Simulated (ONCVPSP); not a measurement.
**Cf: excitation energies, all-electron against ONCV**

Cf, optimised norm-conserving Vanderbilt (ONCV), made with ONCVPSP 4.0.1 (LDA (Perdew-Wang 92), fully relativistic). Core [Xe] 4f14 5d10, reference 5f10 6s2 6p6 (charge +2). Waves: 6s: rc 1.85 bohr, ncon 4, nbas 8, qcut 5.8 1/bohr, 3 projectors, debl 1.9 Ha; 6p: rc 1.60 bohr, ncon 4, nbas 9, qcut 5.6 1/bohr, 1 projector; d scattering state at 0.29 Ha: rc 1.90 bohr, ncon 3, nbas 7, qcut 5.5 1/bohr, 1 projector; 5f: rc 1.55 bohr, ncon 4, nbas 9, qcut 10.2 1/bohr, 2 projectors, debl 2.5 Ha. Local part: polynomial inside 1.00 bohr (lpopt 5, dvloc0 6 Ha). Core correction: Teter function, fcfact 3.25, rcfact 1.75.

Open shells are filled in proportion to 2j + 1.

In the s channel the program set the typed energies aside and used -2.597, 0.250, 2.150 Ha. In the d channel the program set the typed energies aside and used 0.050 Ha (j = l + 1/2; the other j can differ).

Energies are relative to the spin-unpolarised reference configuration 5f10 6s2 6p6; without spin polarisation the order of configurations can differ from experiment. Not all tests gave a result: 1 of 4 tests not solved or not reliable.

```json
{"valence configuration": "5f10 6s2 6p6 7s2", "charge": "0", "ΔE all-electron (eV)": "-19.483", "error AE − PS (meV)": "-2.5"}
{"valence configuration": "5f10 6s2 6p6 7s1", "charge": "+1", "ΔE all-electron (eV)": "-12.607", "error AE − PS (meV)": "-0.9"}
{"valence configuration": "5f9 6s2 6p6", "charge": "+3", "ΔE all-electron (eV)": "25.452", "error AE − PS (meV)": "-41"}
```

Levels in the configuration 5f10 6s2 6p6 7s2:

| level | all-electron (eV) | pseudo (eV) |
| --- | --- | --- |
| 5f j=7/2 | -3.406 | -3.401 |
| 5f j=5/2 | -5.023 | -5.016 |
| 6s j=1/2 | -56.248 | -56.264 |
| 6p j=3/2 | -21.435 | -21.442 |
| 6p j=1/2 | -34.433 | -34.446 |
| 7s j=1/2 | -4.191 | -4.190 |

Note: ghosts flagged at negative energy: s at -149.9 eV, p3/2 at -124.0 eV, p1/2 at -67.9 eV (a further GHOST(-) flag falls on a real empty level of the atom); GHOST(+) flagged for d3/2 at 13.6 eV, d5/2 at 15.9 eV. A true bound ghost makes a file unfit for plane-wave use.

Timing: the ONCVPSP run behind this needed 11 s (wall time) on one thread (processor not recorded).
